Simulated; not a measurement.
U I, 92 electrons, occupied as [Rn] 5f3 7s2 7p1 (not the ground configuration).

All-electron calculation, scalar-relativistic Kohn-Sham, PBEsol, spin-polarised, spherical densities, point nucleus; open shells are filled with parallel spins first (spin-orbit coupling, left out, can overturn this in heavy ions). Program: a radial shooting solver on a logarithmic mesh with Libxc functionals.

Energy parts (hartree):
total: -27972.2186
kinetic: 32939.8339
electron-nucleus: -70850.4709
Hartree: 10403.4383
exchange-correlation: -465.0199

Orbitals (lengths in bohr, moments of r in powers of bohr; <r^-3> diverges for s and p1/2; r(90%) holds 90 % of the orbital's charge):
orbital  occ.  eigenvalue (hartree)  <r^-3>  r(90%)
1s up       1             -4265.702       -  0.0253
1s down     1             -4265.702       -  0.0253
2s up       1             -797.6525       -  0.0895
2s down     1             -797.6522       -  0.0895
2p up       3             -662.3015   47520  0.0874
2p down     3             -662.3012   47520  0.0874
3s up       1             -201.4505       -   0.217
3s down     1             -201.4411       -   0.217
3p up       3             -163.9011   11530   0.228
3p down     3             -163.8914   11530   0.228
3d up       5             -131.4310    1280   0.214
3d down     5             -131.4233    1280   0.214
4s up       1             -51.38473       -   0.458
4s down     1             -51.37810       -   0.458
4p up       3             -39.12518    3030   0.498
4p down     3             -39.11945    3030   0.498
4d up       5             -26.82535   306.6   0.530
4d down     5             -26.81912   306.6   0.530
4f up       7             -13.78572   68.44   0.550
4f down     7             -13.77623   68.44   0.550
5s up       1             -11.49881       -   0.941
5s down     1             -11.46658       -   0.940
5p up       3              -7.71454   715.0    1.07
5p down     3              -7.67141   718.7    1.07
5d up       5              -3.74526   58.66    1.29
5d down     5              -3.68986   59.11    1.29
5f up       3              -0.23415   5.543    2.36
5f down     0              -0.17524   5.429    2.44
6s up       1              -1.87696       -    2.08
6s down     1              -1.81452       -    2.09
6p up       3              -0.96087   117.7    2.59
6p down     3              -0.91150   114.3    2.62
7s up       1              -0.21118       -    5.62
7s down     1              -0.18784       -    5.64
7p up       1              -0.08007   9.674    7.92
7p down     0              -0.05745   9.407    8.19

The highest occupied level is 7p up at -2.179 eV. The configuration is held as typed, so some empty levels lie below it. Spin moment in Bohr magnetons: 4.

Timing: the run behind this took 0.36 s on one thread (processor not recorded).
